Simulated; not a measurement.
Cost and result for the atomization energy of C3H5BrO (`C=C(Br)CO`) (10 atoms, 9 bonds).

Cartesian coordinates in Å:
```
C 0.700 0.360 -1.446
C 0.078 -0.271 -0.467
Br -0.872 -1.884 -0.811
C 0.037 0.142 0.970
O -1.262 0.352 1.460
H 0.714 -0.007 -2.463
H 1.221 1.287 -1.230
H 0.567 1.093 1.066
H 0.574 -0.606 1.571
H -1.757 -0.467 1.350
```

Total charge 0; spin multiplicity 1. Correlated methods include outer-core shells of Br, which these sets cover unevenly. Scalar relativity is left out up to krypton. The geometry is a stationary point of PBE0-D4/def2-TZVP. It is one conformer, not always the lowest. Program: an electronic-structure code. All runs use 4 threads of an Arm Neoverse V2 on a shared host. Times are those of one run each, without the atoms' runs, and a repeat can differ threefold. Electronic energies, without spin–orbit coupling; frozen cores. CCSD(T)/CBS adds CCSD(T) − MP2 in def2-TZVPP to the MP2 limit, and its time is that of the two runs behind it. T1 = 0.009. With those shells the extrapolation isn't a true limit. B3LYP takes the VWN-RPA correlation (the form of Gaussian; ORCA's B3LYP/G). HSE06 is the plane-wave form, built on full-range PBE exchange.

CCSD(T)/CBS is a level of theory with its own doubt, some kJ/mol a heavy atom from the limit and from the frozen cores, so smaller differences don't rank the functionals.

| level | functions | wall time |
| --- | --- | --- |
| BLYP-D4/def2-TZVPP | 242 | 2 s |
| revPBE-D4/def2-TZVPP | 242 | 2.2 s |
| PBE0-D4/def2-TZVPP | 242 | 3.3 s |
| BHLYP-D4/def2-TZVPP | 242 | 3.4 s |
| HSE06-D4/def2-TZVPP | 242 | 3.5 s |
| B3LYP-D4/def2-TZVPP (with forces) | 242 | 5.5 s |
| r2SCANh-D4/def2-TZVPP | 242 | 6 s |
| CCSD(T)/def2-SVP | 113 | 9.5 s |
| B97M-V/def2-TZVPP | 242 | 10 s |
| ωB97M-V/def2-TZVPP (with forces) | 242 | 13 s |
| MP2/def2-QZVPP | 467 | 28 s |
| CCSD(T)/def2-TZVPP | 242 | 3.9 min |
| CCSD(T)/CBS(def2) | – | 4.4 min |

(1) What atomization energy does each give, and how far from CCSD(T)/CBS? (Estimate.)

Answers

(1) Computed: 
| level | atomization (kcal/mol) | difference from CCSD(T)/CBS | per bond |
| --- | --- | --- | --- |
| BLYP-D4/def2-TZVPP | 927.1 | -0.8 | -0.1 |
| revPBE-D4/def2-TZVPP | 930.0 | 2.1 | 0.2 |
| PBE0-D4/def2-TZVPP | 933.9 | 6.0 | 0.7 |
| BHLYP-D4/def2-TZVPP | 891.2 | -36.7 | -4.1 |
| HSE06-D4/def2-TZVPP | 934.8 | 6.9 | 0.8 |
| B3LYP-D4/def2-TZVPP (with forces) | 924.7 | -3.2 | -0.4 |
| r2SCANh-D4/def2-TZVPP | 923.4 | -4.5 | -0.5 |
| CCSD(T)/def2-SVP | 880.2 | -47.7 | -5.3 |
| B97M-V/def2-TZVPP | 925.7 | -2.2 | -0.3 |
| ωB97M-V/def2-TZVPP (with forces) | 927.4 | -0.5 | -0.1 |
| MP2/def2-QZVPP | 939.3 | 11.4 | 1.3 |
| CCSD(T)/def2-TZVPP | 903.2 | -24.7 | -2.7 |
| CCSD(T)/CBS(def2) | 927.9 | 0.0 | 0.0 |

The D4 term adds +8.2 kcal/mol with B3LYP and +4.3 kcal/mol with PBE0; it sums over pairs of atoms, weighted by their polarisabilities, and B3LYP, whose exchange is more repulsive, gets the larger term. At CCSD(T), def2-SVP lies −47.7 kcal/mol from the extrapolated value and def2-TZVPP −24.7 kcal/mol: correlation converges slowly with the basis, and small sets miss more of it in the bonded molecule than in its fragments. In def2-TZVPP, CCSD(T) changes the Hartree–Fock value by +245.8 kcal/mol (the triples alone add +17.1 kcal/mol) and MP2 changes it by +267.4 kcal/mol; breaking electron pairs costs correlation energy, which Hartree–Fock lacks.
